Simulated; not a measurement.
C$_{5}$H$_{5}$N, charge +1, doublet, at a GFN2-xTB geometry (a state made from the parent by changing its charge; the spin is typed, not shown lowest). Base run: PBE/def2-SV(P).

Geometry (Å):
```xyz
11

C     -0.4413     1.2589     0.0413
C     -1.3471     0.2348    -0.1576
C     -0.8394    -1.0709    -0.1939
N      0.4313    -1.2304    -0.0404
C      1.3278    -0.3224     0.1482
C      0.9094     1.0141     0.1986
H     -0.8005     2.2837     0.0749
H     -2.4086     0.3907    -0.2841
H     -1.4774    -1.9329    -0.3451
H      2.3671    -0.6052     0.2618
H      1.6441     1.7903     0.3556
```
Charge +1, spin multiplicity 2.
Orbitals are unrestricted.
All else is at the program's defaults.

Each row names what was changed in the base input (with any setting that the change needs).

```
change                                  E (Eh)  SCF-reference <S^2>  core-seconds (rough)
----------------------------------  ----------  -------------------  --------------------
base                                -247.44978                0.754                    10
functional = blyp                   -247.66443                0.753                    10
functional = B2GP-PLYP              -247.40632                0.785                    10
functional = PBE0-DH                -247.43382                0.769                     6
functional = r2scan                 -247.61052                0.759                    10
functional = pbe0                   -247.46455                0.758                     4
functional = BHLYP                  -247.60353                0.764                     6
functional = cam_b3lyp              -247.61562                0.758                     5
functional = hse06                  -247.45121                0.758                     5
functional = b3lyp                  -247.75883                0.756                     6
functional = b3lyp5                 -247.60754                0.756                     6
functional = blyp; dispersion = d4  -247.68411                0.753                    20
functional = PBE-QIDH               -247.33716                0.799                     8
```

Absolute energies of different levels of theory aren't comparable as measures of quality.
